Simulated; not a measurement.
Values are calculated unless marked as measured or tabulated.
Fe V, configuration [Ar] 3d3 4s1 (not the ground configuration).

Code: a radial shooting solver on a logarithmic mesh with Libxc functionals. Model: non-relativistic Kohn-Sham, exchange-only LDA, spin-polarised, spherical densities, point nucleus; open shells are filled with parallel spins first.

Energy parts (hartree):
total: -1254.26030
kinetic: 1254.26030
electron-nucleus: -2934.75655
Hartree: 475.01315
exchange: -48.77720

Orbitals (lengths in bohr, moments of r in powers of bohr):
orbital,occ.,eigenvalue (hartree),<r^4>
1s up,1,-256.7447,0.00005652
1s down,1,-256.7402,0.00005651
2s up,1,-32.23442,0.01303
2s down,1,-32.14503,0.01293
2p up,3,-28.20242,0.009690
2p down,3,-28.13380,0.009593
3s up,1,-5.84708,0.8315
3s down,1,-5.66889,0.8389
3p up,3,-4.64874,1.026
3p down,3,-4.47152,1.037
3d up,3,-2.67563,1.799
3d down,0,-2.49423,1.839
4s up,1,-1.72955,30.58
4s down,0,-1.56215,33.13

The highest occupied level is 4s up at -47.063 eV. The configuration is held as typed, so some empty levels lie below it. Spin moment in Bohr magnetons: 4. The density falls to 0.001 e/bohr^3 at r = 3.18 bohr. The spin density at the nucleus is 12.13 e/bohr^3 (1s 0.03, 2s -1.76, 3s 0.81, 4s 13.05), a Fermi contact field of 636 T. Summed over all electrons, <r^2> = 14.18 bohr^2, which gives a Langevin (diamagnetic) susceptibility term of -11.2 x 10^-6 cm^3/mol. Virial ratio -V/T = 2.00000. The electron density at the nucleus is 1.188e+04 e/bohr^3.

Run time: the calculation behind this took 0.17 s on one thread (processor not recorded).
